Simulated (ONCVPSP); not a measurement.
# Scattering properties, ONCV potential for uranium

ONCVPSP 4.0.1 input, shortened (lines: element, Z, core and valence counts, functional; n l f; lmax; l rc ep ncon nbas qcut; lloc lpopt rc5 dvloc0; l nproj debl; icmod fcfact rcfact), PBE, scalar-relativistic:

```
  U 92.00   15    3        4      upf
    1    0    2.00
    2    0    2.00
    2    1    6.00
    3    0    2.00
    3    1    6.00
    3    2   10.00
    4    0    2.00
    4    1    6.00
    4    2   10.00
    4    3   14.00
    5    0    2.00
    5    1    6.00
    5    2   10.00
    6    0    2.00
    6    1    6.00
    5    3    3.00
    6    2    1.00
    7    0    2.00
    3
    0    2.75    0.00    3    8    2.00
    1    3.30    0.13    4    7    2.40
    2    3.15    0.00    4    9    2.90
    3    1.30    0.00    5   10    7.60
    3    5    1.30    0.00
    0    2    0.50
    1    1    3.00
    2    2    3.10
    3    0    3.80
    4    0.55    0.00
```

The phase is arctan(r·R′/R) of the radial function R(r), unwrapped; energies in Ha, scanned from -2 to 5 Ha. A pole is an energy at which the radial function vanishes at the test radius. The pseudo phase is shifted by a multiple of π to meet the all-electron one at the reference energy, and phase errors are pseudo minus all-electron; the curves can meet again beyond the range given. Levels narrower than the energy grid can be missing from the lists of poles.

```json
{"channel": "s", "radius (bohr)": "2.79", "reference energy (Ha)": "-0.16", "poles, all-electron": "-1.70, 1.77", "poles, pseudo": "-1.61, 1.42, 1.90", "unbroken range about the reference energy with phases within 0.05 rad": "-1.5 to 1.4", "phase error 1 Ha above the reference energy (rad)": "-0.000"}
{"channel": "p", "radius (bohr)": "3.36", "reference energy (Ha)": "0.13", "poles, all-electron": "-0.80, 1.45, 4.80", "poles, pseudo": "0.39, 2.04", "unbroken range about the reference energy with phases within 0.05 rad": "0.0 to 0.2", "phase error 1 Ha above the reference energy (rad)": "-3.009"}
{"channel": "d", "radius (bohr)": "3.20", "reference energy (Ha)": "-0.09", "poles, all-electron": "0.32, 2.93", "poles, pseudo": "0.32, 2.93", "unbroken range about the reference energy with phases within 0.05 rad": "below 1.2", "phase error 1 Ha above the reference energy (rad)": "+0.009"}
{"channel": "f", "radius (bohr)": "1.32", "reference energy (Ha)": "-0.12", "poles, all-electron": "2.44", "poles, pseudo": "2.65", "unbroken range about the reference energy with phases within 0.05 rad": "below 4.2", "phase error 1 Ha above the reference energy (rad)": "+0.005"}
```

Note: ghosts flagged at negative energy: s at -1216.3 eV, s at -44.0 eV, p at -449.2 eV, p at -128.1 eV; GHOST(+) flagged for p at 10.6 eV, s at 41.7 eV, d at 158.8 eV. A true bound ghost makes a file unfit for plane-wave use.

Phases in the p channel:

```tsv
E (Ha)	all-electron	pseudo
-1.98	1.372	-1.753
-1.62	1.335	-1.776
-1.26	1.253	-1.810
-0.90	-0.824	-1.862
-0.54	-1.827	-1.957
-0.18	-2.105	-2.189
0.18	-3.260	-3.279
0.54	-4.343	-6.510
0.90	-4.575	-7.521
1.26	-4.675	-7.700
1.62	-4.744	-7.786
1.98	-4.815	-7.846
2.34	-4.935	-7.900
2.70	-5.417	-7.973
3.06	-7.324	-8.137
3.42	-7.655	-9.384
3.78	-7.749	-10.687
4.14	-7.798	-10.850
4.50	-7.831	-10.913
4.86	-7.858	-10.949
```

The phases are scanned on a grid, which can step over a narrow ghost, so a range of agreement may be shorter than given.

Time and hardware: the ONCVPSP run behind this took 9.4 s of wall time on one thread (processor not recorded).
